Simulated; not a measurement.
Input (B3LYP/LANL2DZ): The .json file is the Basis Set Exchange's LANL2DZ.

Input:
```yaml
crystal:
  periodic: [false, false, false]
  atoms:
    - {symbol: C, position_ang: [-0.44991161, 1.39431448, -0.49332290]}
    - {symbol: C, position_ang: [-0.38828975, -0.12300563, -0.34327953]}
    - {symbol: C, position_ang: [-1.71428859, -0.69467731, 0.15517120]}
    - {symbol: C, position_ang: [0.80659337, -0.52212586, 0.55240168]}
    - {symbol: N, position_ang: [2.02396280, -0.08490740, -0.02513007]}
    - {symbol: H, position_ang: [0.56003119, 1.73831203, -0.72661989]}
    - {symbol: H, position_ang: [-0.75924994, 1.85712399, 0.45285797]}
    - {symbol: H, position_ang: [-1.15654925, 1.71191139, -1.27042991]}
    - {symbol: H, position_ang: [-0.16869345, -0.54935201, -1.33076166]}
    - {symbol: H, position_ang: [-1.65690951, -1.78341046, 0.25393514]}
    - {symbol: H, position_ang: [-2.54474858, -0.45703698, -0.52013322]}
    - {symbol: H, position_ang: [-1.96368111, -0.28621460, 1.14116079]}
    - {symbol: H, position_ang: [0.68190076, -1.64211643, 0.70608689]}
    - {symbol: H, position_ang: [0.55129070, -0.10864403, 1.57520187]}
    - {symbol: H, position_ang: [2.76424902, -0.21325514, 0.66878965]}
basis:
  gaussian:
    orbitals: LANL2DZ.json
hamiltonian:
  xc: {name: B3LYP}
total_charge: -1
relax: {f_tol: 0.003, max_steps: 120}
```

Output:

```
Functional definition: B3LYP
integrals: 0.03 GiB planned
916 factors; integrals over basis functions are off by at most 2.7e-4 eV
mean field: 0.24 GiB planned
mean field evaluation 1: about -5790.2593 eV, gradient 5.7e1 eV
mean field evaluation 2: about -5753.9660 eV, gradient 1.2e2 eV
mean field evaluation 4: about -5798.4827 eV, gradient 7.5e0 eV
mean field evaluation 8: about -5798.6040 eV, gradient 1.2e-1 eV
mean field -5798.60407435 eV, -213.0947692974 hartree, gradient 5.7e-5 eV, S^2 0.000000; 0 other end points of the search recorded, 0 dependent functions left out
the calculation of the forces begins
reference -5798.60430718 eV, -213.0947778535 hartree; 21, 21 occupied and 44, 44 virtual orbitals, 916 factors
relax step   1: F+E_penalty+E_count = -5798.60407435 eV  Δ(F+E_penalty+E_count) = +0.000e0 eV  max|allowed force component| = 9.257e-1 eV/Å  Δτ_max = 0.0000 Å  (24 SCF iters, accepted)
these checks for a lower state are left out or cut short: starts, cluster_reference, orbital_swaps, neighbouring_geometries, increment
integrals: 0.03 GiB planned
916 factors; integrals over basis functions are off by at most 2.7e-4 eV
mean field: 0.24 GiB planned
mean field evaluation 16: about -5798.6636 eV, gradient 1.8e0 eV
mean field -5798.65534900 eV, -213.0966536060 hartree, gradient 1.9e-5 eV, S^2 0.000000; 0 other end points of the search recorded, 0 dependent functions left out
the calculation of the forces begins
reference -5798.65558192 eV, -213.0966621655 hartree; 21, 21 occupied and 44, 44 virtual orbitals, 916 factors
relax step   2: F+E_penalty+E_count = -5798.65534900 eV  Δ(F+E_penalty+E_count) = -5.127e-2 eV  max|allowed force component| = 3.803e-1 eV/Å  Δτ_max = 0.0488 Å  (27 SCF iters, accepted)
these checks for a lower state are left out or cut short: starts, cluster_reference, orbital_swaps, neighbouring_geometries, increment
integrals: 0.03 GiB planned
916 factors; integrals over basis functions are off by at most 2.7e-4 eV
mean field: 0.24 GiB planned
mean field -5798.66445681 eV, -213.0969883119 hartree, gradient 2.0e-5 eV, S^2 0.000000; 0 other end points of the search recorded, 0 dependent functions left out
the calculation of the forces begins
reference -5798.66468949 eV, -213.0969968627 hartree; 21, 21 occupied and 44, 44 virtual orbitals, 916 factors
relax step   3: F+E_penalty+E_count = -5798.66445681 eV  Δ(F+E_penalty+E_count) = -9.108e-3 eV  max|allowed force component| = 1.277e-1 eV/Å  Δτ_max = 0.0282 Å  (26 SCF iters, accepted)
these checks for a lower state are left out or cut short: starts, cluster_reference, orbital_swaps, neighbouring_geometries, increment
integrals: 0.03 GiB planned
916 factors; integrals over basis functions are off by at most 2.7e-4 eV
mean field: 0.24 GiB planned
mean field evaluation 32: about -5798.6655 eV, gradient 9.9e-2 eV
mean field -5798.66557016 eV, -213.0970292266 hartree, gradient 2.1e-5 eV, S^2 0.000000; 0 other end points of the search recorded, 0 dependent functions left out
the calculation of the forces begins
reference -5798.66580260 eV, -213.0970377689 hartree; 21, 21 occupied and 44, 44 virtual orbitals, 916 factors
relax step   4: F+E_penalty+E_count = -5798.66557016 eV  Δ(F+E_penalty+E_count) = -1.113e-3 eV  max|allowed force component| = 6.583e-2 eV/Å  Δτ_max = 0.0130 Å  (27 SCF iters, accepted)
these checks for a lower state are left out or cut short: starts, cluster_reference, orbital_swaps, neighbouring_geometries, increment
integrals: 0.03 GiB planned
916 factors; integrals over basis functions are off by at most 2.7e-4 eV
mean field: 0.24 GiB planned
mean field -5798.66596432 eV, -213.0970437116 hartree, gradient 2.1e-5 eV, S^2 0.000000; 0 other end points of the search recorded, 0 dependent functions left out
the calculation of the forces begins
reference -5798.66619655 eV, -213.0970522462 hartree; 21, 21 occupied and 44, 44 virtual orbitals, 916 factors
relax step   5: F+E_penalty+E_count = -5798.66596432 eV  Δ(F+E_penalty+E_count) = -3.942e-4 eV  max|allowed force component| = 1.034e-2 eV/Å  Δτ_max = 0.0094 Å  (27 SCF iters, accepted)
these checks for a lower state are left out or cut short: starts, cluster_reference, orbital_swaps, neighbouring_geometries, increment
integrals: 0.03 GiB planned
916 factors; integrals over basis functions are off by at most 2.7e-4 eV
mean field: 0.24 GiB planned
mean field -5798.66598973 eV, -213.0970446457 hartree, gradient 1.4e-5 eV, S^2 0.000000; 0 other end points of the search recorded, 0 dependent functions left out
the calculation of the forces begins
reference -5798.66622191 eV, -213.0970531781 hartree; 21, 21 occupied and 44, 44 virtual orbitals, 916 factors
relax step   6: F+E_penalty+E_count = -5798.66598973 eV  Δ(F+E_penalty+E_count) = -2.542e-5 eV  max|allowed force component| = 1.444e-3 eV/Å  Δτ_max = 0.0027 Å  (21 SCF iters, accepted)
integrals: 0.03 GiB planned
916 factors; integrals over basis functions are off by at most 2.7e-4 eV
mean field: 0.24 GiB planned
mean field evaluation 64: about -5798.6660 eV, gradient 2.8e-4 eV
mean field -5798.66598973 eV, -213.0970446457 hartree, gradient 1.4e-5 eV, S^2 0.000000; 1 other end points of the search recorded, 0 dependent functions left out
the calculation of the forces begins
reference -5798.66622191 eV, -213.0970531781 hartree; 21, 21 occupied and 44, 44 virtual orbitals, 916 factors
Total energy: -5798.66622191 eV, -213.0970531781 hartree
Atom 0 at    -0.448732     1.408081    -0.499403 Å, force     0.000762     0.000782    -0.000343 eV/Å
Atom 1 at    -0.399189    -0.126452    -0.340903 Å, force    -0.000575    -0.000504     0.000175 eV/Å
Atom 2 at    -1.741851    -0.705450     0.162850 Å, force    -0.000210     0.000358     0.000617 eV/Å
Atom 3 at     0.804744    -0.520371     0.572597 Å, force     0.000426    -0.001434    -0.001321 eV/Å
Atom 4 at     2.034994    -0.018140    -0.031230 Å, force    -0.000422     0.001444    -0.000735 eV/Å
Atom 5 at     0.593117     1.713433    -0.678350 Å, force    -0.001279     0.000782    -0.000378 eV/Å
Atom 6 at    -0.799880     1.882497     0.433909 Å, force    -0.000414     0.000027     0.000508 eV/Å
Atom 7 at    -1.110008     1.734093    -1.321461 Å, force    -0.000153     0.000390    -0.000811 eV/Å
Atom 8 at    -0.169136    -0.557824    -1.329903 Å, force     0.000877    -0.000056     0.000389 eV/Å
Atom 9 at    -1.680293    -1.802012     0.254868 Å, force    -0.000035    -0.000271     0.000253 eV/Å
Atom 10 at    -2.579170    -0.461756    -0.513287 Å, force     0.000479     0.000312     0.000466 eV/Å
Atom 11 at    -1.983942    -0.299899     1.159098 Å, force     0.000488    -0.000016    -0.000251 eV/Å
Atom 12 at     0.711874    -1.648789     0.700525 Å, force     0.000472    -0.001357     0.000034 eV/Å
Atom 13 at     0.532606    -0.125621     1.607356 Å, force    -0.001042     0.000965     0.000163 eV/Å
Atom 14 at     2.820574    -0.234874     0.619262 Å, force     0.000627    -0.001421     0.001233 eV/Å
Dipole moment:    -1.272714    -0.046363     0.142791 e Å
```

The dipole moment of an ion depends on the origin.

The geometry given is a B3LYP-D3(BJ)/def2-TZVP minimum.
